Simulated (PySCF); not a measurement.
Input for PySCF:
```python
from pyscf import gto, scf, dft

mol = gto.M(
    atom='''
As   -0.000000   -0.000000   -1.046992
As    0.000000    0.000000    1.046992
''',
    basis='cc-pvtz',
    charge=0,
    spin=0,
    verbose=3,
)

mf = dft.RKS(mol)
mf.xc = 'tpss'
mf = mf.density_fit(auxbasis='def2-universal-jkfit')
mf.kernel()
```

### Question
Predict the HOMO-LUMO gap from DF-TPSS/cc-pVTZ run with PySCF.

### Answer
3.27 eV

### Question
Estimate the dipole moment that DF-TPSS/cc-pVTZ returns for this input.

### Answer
0.00 D

### Question
Predict the total energy from DF-TPSS/cc-pVTZ.

### Answer
-4471.7516 Eh

### Question
Give the number of basis functions at the level DF-TPSS/cc-pVTZ.

### Answer
86

### Question
Estimate the nuclear repulsion energy that DF-TPSS/cc-pVTZ returns for this input.

### Answer
275.2046 Eh
